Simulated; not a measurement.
Values are calculated unless marked as measured or tabulated.
All-electron atom: Ru IV in [Kr] 4d5.

Level of theory: scalar-relativistic Kohn-Sham, PBE, spin-unpolarised, spherical densities, finite nucleus; Fermi nuclear charge, rms radius 4.4809 fm (a radial shooting solver on a logarithmic mesh with Libxc functionals).

Energy parts (hartree):
total: -4528.61594
kinetic: 4683.00391
electron-nucleus: -10871.82713
Hartree: 1792.51874
exchange-correlation: -132.31147

Orbitals (lengths in bohr, moments of r in powers of bohr; <r^-3> diverges for s and p1/2; r(max) is where P^2 peaks):
orbital,occ.,eigenvalue (hartree),<r>,r(max),<r^-3>
1s,2,-807.4674,0.03344,0.02172,-
2s,2,-117.2233,0.1457,0.1229,-
2p,6,-105.1246,0.1270,0.09824,3000
3s,2,-21.71804,0.4026,0.3616,-
3p,6,-17.74161,0.4029,0.3549,514.9
3d,10,-11.34432,0.3840,0.3011,69.39
4s,2,-4.08185,1.010,0.9123,-
4p,6,-2.96657,1.108,0.9780,81.06
4d,5,-1.37267,1.439,1.168,6.785

The highest occupied level is 4d at -37.352 eV. Summed over all electrons, <r^2> = 26.35 bohr^2, which gives a Langevin (diamagnetic) susceptibility term of -20.9 x 10^-6 cm^3/mol. The electron density at the nucleus is 1.125e+05 e/bohr^3 (large components only). The density falls to 0.001 e/bohr^3 at r = 3.23 bohr.

Run time: the calculation behind this took 0.09 s of wall time on one thread (processor not recorded).
